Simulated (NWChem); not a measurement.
```csv
,SMILES,formula,geometry optimised at
A,[OH2]->[Cu][SH],CuH3SO,PBE0/def2-SVP
B,[SH][Sn][Cl],"SnHSCl, singlet",PBE-D3(BJ)/def2-SVP
C,O1B(F)C=NC1,C2H3BFNO,PBE-D3(BJ)/def2-SVP
D,[F][Zr](=[S])[Cl],ZrSClF,PBE0/def2-SVP
```

Problem. Rank by vertical ionisation energy (ΔSCF), lowest first, as NWChem gives it at M06-2X/def2-SVPD; def2 core potentials past Kr. Flexible species stand in one conformer each, which need not be the lowest.

Solution. A (7.99 eV), B (9.44 eV), D (9.73 eV), C (10.86 eV)
